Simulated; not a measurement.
All-electron atom: Lr IV in [Hg] 5f14 6p5.5 7p0.5 (fractional occupations, a model configuration).

Method: scalar-relativistic Kohn-Sham, BLYP, spin-polarised, spherical densities, finite nucleus; open shells are filled with parallel spins first (spin-orbit coupling, left out, can overturn this in heavy ions); Fermi nuclear charge, rms radius 5.95 fm (estimated from 0.836 A^(1/3) + 0.57 fm); computed with a radial shooting solver on a logarithmic mesh with Libxc functionals.

Energy parts (eV):
| part | energy |
|---|---|
| total | -1020188.21 |
| kinetic | 1268185.79 |
| electron-nucleus | -2642833.77 |
| Hartree | 370311.52 |
| exchange-correlation | -15851.74 |

Orbitals (lengths in bohr, moments of r in powers of bohr; <r^-3> diverges for s and p1/2):
orbital  occ.  eigenvalue (eV)  <r^-3>       <r^4>
1s up       1        -153788.8       -   1.044e-07
1s down     1        -153788.8       -   1.044e-07
2s up       1        -30115.59       -  0.00001344
2s down     1        -30115.57       -  0.00001344
2p up       3        -23861.94   78130  0.00001403
2p down     3        -23861.92   78130  0.00001403
3s up       1        -7888.679       -   0.0004733
3s down     1        -7888.664       -   0.0004733
3p up       3        -6195.483   19830   0.0006257
3p down     3        -6195.467   19830   0.0006257
3d up       5        -4977.107    1956   0.0004929
3d down     5        -4977.090    1956   0.0004929
4s up       1        -2156.956       -    0.009062
4s down     1        -2156.929       -    0.009062
4p up       3        -1606.697    5529     0.01350
4p down     3        -1606.669    5529     0.01350
4d up       5        -1142.360   507.7     0.01650
4d down     5        -1142.329   507.7     0.01650
4f up       7        -681.8945   117.9     0.01620
4f down     7        -681.8662   117.9     0.01620
5s up       1        -526.6769       -      0.1429
5s down     1        -526.6212       -      0.1429
5p up       3        -348.4720    1465      0.2481
5p down     3        -348.4237    1465      0.2480
5d up       5        -187.1536   113.9      0.4693
5d down     5        -187.0843   113.9      0.4684
5f up       7         -40.7743   14.90       2.654
5f down     7         -40.5788   14.96       2.631
6s up       1         -99.7948       -       3.328
6s down     1         -99.4536       -       3.321
6p up       3         -58.3564   226.3       8.863
6p down   2.5         -57.9533   226.5       8.888
6d up       0         -25.9836   8.741       49.48
6d down     0         -25.6444   8.671       49.48
6f up       0         -10.4102  0.3897       821.7
7s up       0         -27.4508       -       104.3
7s down     0         -27.1785       -       102.9
7p up     0.5         -19.2509   37.29       272.1

The highest occupied level is 7p up at -19.251 eV. The configuration is held as typed, so some empty levels lie below it. Spin moment in Bohr magnetons: 1. The electron density at the nucleus is 1.783e+07 e/bohr^3 (large components only).

Timing: the calculation behind this took 0.21 s (wall time) on one thread (processor not recorded).
